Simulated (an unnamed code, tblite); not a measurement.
Cost and result up the ladder for trans-Mn(MeOH)2(malonaldehydate)2 (C₈H₁₄MnO₆) (29 atoms). Charge 0, multiplicity 6. Geometry: r2SCAN-D4/def2-SVP.

Cartesian coordinates in Å:
```
Mn 0.014 0.068 -0.232
O 0.991 1.974 0.439
C 2.404 2.013 0.618
H 0.543 2.245 1.253
H 2.759 3.052 0.727
H 2.842 1.570 -0.285
H 2.721 1.416 1.490
O -0.966 -1.952 -0.330
C -2.380 -2.065 -0.190
H -0.520 -2.534 0.300
H -2.732 -3.052 -0.535
H -2.816 -1.280 -0.820
H -2.700 -1.899 0.853
O 1.441 0.070 -1.773
C 1.234 0.343 -2.988
C 0.014 0.704 -3.589
C -1.206 0.822 -2.897
O -1.411 0.637 -1.665
H 2.116 0.292 -3.666
H 0.013 0.905 -4.663
H -2.089 1.115 -3.509
O -1.200 0.572 1.474
C -1.069 0.157 2.658
C -0.053 -0.676 3.168
C 1.011 -1.196 2.404
O 1.222 -1.036 1.172
H -1.839 0.490 3.393
H -0.087 -0.928 4.231
H 1.745 -1.825 2.961
```

The unnamed code on 2 threads of AMD EPYC 7R13 on a shared host and a share (18 GiB) of an NVIDIA H100 80GB HBM3; xTB runs through tblite. Times are rough, summed over both states, and most runs start from the orbitals of an earlier one. No level here is sound enough to serve as a yardstick. The other state is a quintet, and no other spin of it was run.

The xTB rows come from tblite. Single mean-field runs in def2-TZVP are fitted with def2-universal-jkfit. The order of the spin states hangs on the level: the quartet lies 0.13 eV below the sextet at PBE-D4/def2-TZVP, but 0.34 eV above it at r2SCAN-D4/def2-TZVP. The quartet is doubtful at r2SCAN-D4/def2-TZVP (⟨S²⟩ 4.18, where a pure state has 3.75).

Run but left out: PBE0-D4/def2-TZVP, HSE06-D4/def2-TZVP, B2PLYP/def2-TZVP (charge +1 quintet: ⟨S²⟩ 6.33 to 6.36, where a pure state has 6.00).

Raw xTB energies of ions are shifted by several eV, and xTB has no spin-polarisation term.

```json
{"level": "GFN1-xTB", "functions": "93", "vertical IE (eV)": "11.68", "remarks": "–"}
{"level": "r2SCAN-D4/def2-TZVP", "functions": "563", "vertical IE (eV)": "6.62", "remarks": "spin-contaminated (⟨S²⟩ 6.29) (+1 quintet)"}
{"level": "GFN2-xTB", "functions": "79", "vertical IE (eV)": "9.64", "remarks": "–"}
{"level": "PBE-D4/def2-TZVP (with forces)", "functions": "563", "vertical IE (eV)": "6.27", "remarks": "spin-contaminated (⟨S²⟩ 6.19) (+1 quintet)"}
{"level": "BLYP-D4/def2-TZVP", "functions": "563", "vertical IE (eV)": "6.16", "remarks": "spin-contaminated (⟨S²⟩ 6.16) (+1 quintet)"}
```

Question: Estimate how long each takes.

Answer: BLYP-D4/def2-TZVP 9.5 s; PBE-D4/def2-TZVP (with forces) 12 s; r2SCAN-D4/def2-TZVP 15 s. On shared hardware such times vary by a factor of up to 3.
